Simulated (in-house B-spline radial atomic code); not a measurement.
Checks on a self-consistent run for Ac4+, [Xe] 4f14 (5d3/2)4 (5d5/2)5 (5f5/2)1 6s2 (6p1/2)2 (6p3/2)3. Method: Dirac-Hartree-Fock, average of the jj configuration, Fermi nucleus of rms radius 5.66974 fm. Calculated with a B-spline radial code for spherical atoms.

```
orbital  q       ε (Eh)     <1/r>         <r²>  small-component weight
  1s1/2  2  -3952.67655   115.579  0.000287323                 0.11786
  2s1/2  2   -736.86380   29.0302   0.00425369                0.027619
  2p1/2  2   -708.75332   28.9402   0.00295883                0.027707
  2p3/2  4   -589.16588   21.9196   0.00412498                0.023745
  3s1/2  2   -187.81139    10.609    0.0274528                0.009449
  3p1/2  2   -175.10296   10.5044     0.024804               0.0093874
  3p3/2  4   -147.48980   8.66164    0.0309414               0.0082418
  3d3/2  4   -127.27583   8.54395    0.0233977               0.0080965
  3d5/2  6   -121.61494   8.15851     0.025044               0.0077998
  4s1/2  2    -49.38802   4.52396     0.128473               0.0033535
  4p1/2  2    -43.68828   4.41314     0.128944               0.0032551
  4p3/2  4    -36.51566   3.80075      0.15626               0.0028458
  4d3/2  4    -27.33897   3.61111     0.157576                 0.00263
  4d5/2  6    -25.98523   3.47341      0.16699               0.0025161
  4f5/2  6    -13.91721   3.18289     0.165202               0.0021591
  4f7/2  8    -13.57122   3.13242     0.169783               0.0021143
  5s1/2  2    -12.18980   1.95776     0.574362               0.0010041
  5p1/2  2     -9.97561   1.84757     0.631569              0.00091834
  5p3/2  4     -8.29458    1.6296     0.763893              0.00078637
  5d3/2  4     -4.96812   1.40617     0.997397              0.00060934
  5d5/2  5     -4.68338   1.36357      1.05083              0.00058421
  5f5/2  1     -1.47408  0.867512      2.64089              0.00025303
  6s1/2  2     -3.08246  0.833816      2.77559              0.00024551
  6p1/2  2     -2.38506   0.75554      3.34109              0.00020768
  6p3/2  3     -2.07032  0.671312      4.07659              0.00017134
```

Electron-electron repulsion V_ee = 9119.6476 hartree.

(1) What total energy follows from the eigenvalues?

(2) Does the Dirac virial theorem hold?

(3) What diamagnetic shielding (Lamb formula) and susceptibility (Langevin formula) do the radii give?

## Answers

(1) The eigenvalues count the repulsion twice, so E = Σqε - V_ee = -16636.806 - 9119.648 = -25756.453 hartree; the run printed -25756.453.

(2) For a point nucleus E = -2c²Σq·w, with w the small-component weight. Here Σq·w = 0.68528 and c = 137.0360, so the ratio E/(-2c²Σq·w) is 1.000732; the finite nucleus accounts for the departure from 1.

(3) σ = (α²/3)Σq<1/r> = 739.929/(3·137.036²) = 13134 ppm, and χ = -0.79199×10⁻⁶·Σq<r²> = -37.57×10⁻⁶ cm³/mol with Σq<r²> = 47.44 bohr². Both are non-relativistic formulas without the paramagnetism of open shells; for so heavy an element the full relativistic shielding is larger by tens of per cent and can be twice as large.

Cost: the calculation behind this needed 1.7 s of wall time on one thread (processor not recorded).
